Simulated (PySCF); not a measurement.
CH₆N₂OSi₂.
Atom-mapped SMILES: `[O:1]=[CH:2][N:3]1[SiH2:4][NH:5][SiH2:6]1` (hydrogens: H7 on C2; H8, H9 on Si4; H10 on N5; H11, H12 on Si6)

The same species was optimised twice, with GFN2-xTB and with PBE0-D3(BJ)/def2-SVP (PySCF), and the same property calculations (PySCF, gas phase) were run on both structures.

```json
{"coordinate": "C2–N3 (Å)", "GFN2-xTB": "1.330", "PBE0-D3(BJ)/def2-SVP": "1.361", "change": "+0.031"}
{"coordinate": "N3–Si6 (Å)", "GFN2-xTB": "1.771", "PBE0-D3(BJ)/def2-SVP": "1.783", "change": "+0.012"}
{"coordinate": "N3–Si4 (Å)", "GFN2-xTB": "1.762", "PBE0-D3(BJ)/def2-SVP": "1.773", "change": "+0.011"}
{"coordinate": "Si4–N5 (Å)", "GFN2-xTB": "1.736", "PBE0-D3(BJ)/def2-SVP": "1.739", "change": "+0.003"}
{"coordinate": "N5–Si6 (Å)", "GFN2-xTB": "1.751", "PBE0-D3(BJ)/def2-SVP": "1.752", "change": "+0.001"}
{"coordinate": "O1=C2 (Å)", "GFN2-xTB": "1.209", "PBE0-D3(BJ)/def2-SVP": "1.209", "change": "0.000"}
{"coordinate": "C2–N3–Si4 (°)", "GFN2-xTB": "135.7", "PBE0-D3(BJ)/def2-SVP": "139.5", "change": "+3.8"}
{"coordinate": "Si4–N3–Si6 (°)", "GFN2-xTB": "97.2", "PBE0-D3(BJ)/def2-SVP": "93.6", "change": "-3.6"}
{"coordinate": "N3–Si4–N5 (°)", "GFN2-xTB": "82.3", "PBE0-D3(BJ)/def2-SVP": "85.6", "change": "+3.3"}
{"coordinate": "N3–Si6–N5 (°)", "GFN2-xTB": "81.6", "PBE0-D3(BJ)/def2-SVP": "84.9", "change": "+3.3"}
{"coordinate": "Si4–N5–Si6 (°)", "GFN2-xTB": "98.9", "PBE0-D3(BJ)/def2-SVP": "95.9", "change": "-3.0"}
{"coordinate": "O1–C2–N3 (°)", "GFN2-xTB": "124.7", "PBE0-D3(BJ)/def2-SVP": "123.7", "change": "-1.0"}
{"coordinate": "C2–N3–Si6 (°)", "GFN2-xTB": "127.1", "PBE0-D3(BJ)/def2-SVP": "126.8", "change": "-0.3"}
{"coordinate": "O1–C2–N3–Si4 (°)", "GFN2-xTB": "180", "PBE0-D3(BJ)/def2-SVP": "180", "change": "0"}
```

Rotational constants: A = 4113, B = 2036, C = 1409 MHz (GFN2-xTB) against A = 4206, B = 1957, C = 1379 MHz (PBE0-D3(BJ)/def2-SVP). Point groups within 0.08 Å: Cs and Cs. Atoms that the bonding makes alike are paired by their places after alignment.

On the GFN2-xTB structure: isotropic polarisability (au) 75.9 [wB97X-D/def2-SVPD]; HOMO (eV) -9.46 [wB97X-D/def2-SVPD]; LUMO (eV) 0.86 [wB97X-D/def2-SVPD]; dipole (D) 4.55 [wB97X-D/def2-SVPD].

Q: What do these properties become on the PBE0-D3(BJ)/def2-SVP structure?

A: 
```json
{"property": "isotropic polarisability (au)", "level": "wB97X-D/def2-SVPD", "on GFN2-xTB": "75.9", "on PBE0-D3(BJ)/def2-SVP": "77.8", "change": "+1.9"}
{"property": "HOMO (eV)", "level": "wB97X-D/def2-SVPD", "on GFN2-xTB": "-9.46", "on PBE0-D3(BJ)/def2-SVP": "-9.67", "change": "-0.21"}
{"property": "LUMO (eV)", "level": "wB97X-D/def2-SVPD", "on GFN2-xTB": "0.86", "on PBE0-D3(BJ)/def2-SVP": "0.95", "change": "+0.09"}
{"property": "dipole (D)", "level": "wB97X-D/def2-SVPD", "on GFN2-xTB": "4.55", "on PBE0-D3(BJ)/def2-SVP": "4.27", "change": "-0.28"}
{"property": "energy, GFN2-xTB geometry as zero (kcal/mol)", "level": "wB97X-D/def2-SVPD", "on GFN2-xTB": "0.0", "on PBE0-D3(BJ)/def2-SVP": "-4.0", "change": "-4.0"}
```

The heavy atoms differ by 0.045 Å rms after alignment. Among bonds between heavy atoms C2–N3 changes most (+0.031 Å). Changes are differences of the printed values. Neither structure is proved a minimum here.

The values belong to the conformer `[O:1]=[CH:2][N:3]1[SiH2:4][NH:5][SiH2:6]1`: O1–C2–N3–Si4 180°.

wB97X-D is run here without its empirical dispersion term; that term would change no orbital, density or response property at a fixed geometry.

Wall-clock times with 12 atoms in the input: PBE0-D3(BJ)/def2-SVP geometry optimisation, 52 s; TDDFT wB97X-D/def2-SVPD (2 runs), 25 s to 3.7 min each. They ran on one thread of Arm Neoverse V2 or Intel Xeon Platinum 8488C (where recorded). This isn't a like-for-like benchmark. Some hosts were shared with other jobs.
